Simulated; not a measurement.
Values are calculated unless marked as measured or tabulated.
All-electron atom: Bk XXV in [Xe] 4f14 5d5.

Code: a radial shooting solver on a logarithmic mesh with Libxc functionals. Model: scalar-relativistic Kohn-Sham, r2SCAN, spin-polarised, spherical densities, finite nucleus; open shells are filled with parallel spins first (spin-orbit coupling, left out, can overturn this in heavy ions); meta-GGA in the generalised Kohn-Sham scheme; Fermi nuclear charge, rms radius 5.82 fm (estimated from 0.836 A^(1/3) + 0.57 fm).

Energy parts (hartree):
| part | energy |
|---|---|
| total | -31838.7123 |
| kinetic | 38335.5496 |
| electron-nucleus | -79782.3957 |
| Hartree | 10104.8358 |
| exchange-correlation | -496.7020 |

Orbitals (lengths in bohr, moments of r in powers of bohr; <r^-3> diverges for s and p1/2; r(max) is where P^2 peaks; r(90%) holds 90 % of the orbital's charge):
orbital  occ.  eigenvalue (hartree)  r(90%)    r(max)  <r^-3>
1s down     1             -4880.404  0.0235  0.007358       -
1s up       1             -4880.403  0.0235  0.007358       -
2s up       1             -950.8094  0.0828   0.04442       -
2s down     1             -950.7228  0.0828   0.04442       -
2p up       3             -778.6926  0.0819   0.03857   59730
2p down     3             -778.6186  0.0819   0.03856   59740
3s up       1             -260.8666   0.200    0.1261       -
3s down     1             -260.8483   0.200    0.1261       -
3p up       3             -213.5153   0.212    0.1302   14850
3p down     3             -213.4913   0.212    0.1302   14850
3d up       5             -175.6404   0.200    0.1068    1563
3d down     5             -175.5840   0.200    0.1068    1563
4s up       1             -84.43667   0.418    0.2796       -
4s down     1             -84.37300   0.418    0.2798       -
4p up       3             -68.87770   0.457    0.3010    4058
4p down     3             -68.82768   0.457    0.3011    4048
4d up       5             -54.33449   0.482    0.3032   395.9
4d down     5             -54.26763   0.482    0.3034   395.4
4f up       7             -39.43205   0.486    0.2604   91.08
4f down     7             -39.35471   0.485    0.2605   91.22
5s up       1             -34.61643   0.814    0.5664       -
5s down     1             -34.29378   0.812    0.5640       -
5p up       3             -29.34329   0.899    0.6232    1149
5p down     3             -28.96301   0.897    0.6209    1167
5d up       5             -23.90859   0.992    0.6772   107.1
5d down     0             -23.49581   0.991    0.6745   108.5

The highest occupied level is 5d up at -650.59 eV. Spin moment in Bohr magnetons: 5. The density falls to 0.001 e/bohr^3 at r = 1.61 bohr. The electron density at the nucleus is 1.054e+07 e/bohr^3 (large components only). Summed over all electrons, <r^2> = 10.39 bohr^2, which gives a Langevin (diamagnetic) susceptibility term of -8.23 x 10^-6 cm^3/mol. The spin density at the nucleus is -189.9 e/bohr^3 (1s -3.1, 2s -76.0, 3s 25.3, 4s 111.2, 5s -247.2).

Time and hardware: the run behind this took 0.3 s of wall time on one thread (processor not recorded).
